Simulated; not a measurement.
**A barrier at the coupled-cluster level**

Start structure (CH$_{5}$ClFSi (charge -1), singlet), relaxed at PBE0-D4/def2-TZVPD:

```
9
angstrom
F -1.8686 -0.8599 0.7066
C -1.0397 -0.0465 -0.1010
Si 0.8103 -0.1867 0.3354
Cl 0.8157 1.5899 -1.7091
H -1.2042 -0.3329 -1.1414
H -1.3759 0.9861 0.0112
H 1.6913 -0.9208 -0.6101
H 0.7219 -1.1935 1.4827
H 1.4490 0.9642 1.0257
```

The step: [CH₅FSi ([F][CH2][SiH3]) + Cl]⁻ → [CH₅ClFSi ([F][SiH3][CH2][Cl])]⁻; bonds formed: F1–Si3, C2–Cl4; bonds broken: F1–C2. Basis: def2-TZVPPD and def2-QZVPPD; cores frozen in the correlated methods. Extrapolation: Hartree–Fock as exp(−7.88 √X), correlation as X^−2.97. Energies below are by CCSD(T) at an estimated basis limit (MP2 extrapolated from triple and quadruple zeta, plus CCSD(T) − MP2 in triple zeta).

**Question.** What are the electronic barrier and the energy of the step, from the start structure to the end structure? (Judge from chemistry; the value comes from the calculation.)

**Answer.** Computed: Barrier 0.980 eV; step energy -0.157 eV (downhill); reverse barrier, their difference, 1.136 eV. Barrier and step energy count from the start structure, the reverse barrier from the end structure.

The saddle point: One imaginary mode of 462i cm⁻¹.
```tsv
pair	start (Å)	saddle (Å)	end (Å)
F1–Si3	2.79	2.24	1.76
C2–Cl4	2.95	2.35	1.81
F1–C2	1.41	1.83	2.47
```

Zero-point energy (harmonic, PBE0-D4): ZPE is 1.497 eV at the start and 1.451 eV at the saddle, so the barrier goes from 0.980 to 0.934 eV.

First-order rate constant out of the start structure at 298 K by transition-state theory, with harmonic vibrational free energies alone and no tunnelling: ΔA‡ = 0.947 eV, so k = (kB T/h) exp(−ΔA‡/kB T) ≈ 10^-3 s⁻¹ (an order of magnitude at best: rotation, the number of equivalent paths and anharmonicity are left out).

The T1 diagnostic stays at or below 0.018.

Labels in which every atom is bracketed show which atoms are joined, not bond orders.

For scale, one of the runs: CCSD(T)/def2-TZVPPD, 261 basis functions, launched by `dft run in.yaml --threads 4 --pin off --events-out ev --progress --plain --max-ram 9574MiB`. Hardware: 4 CPU threads of an Intel Xeon, shared host. Wall time 2.9 min; peak host memory 6 GiB.
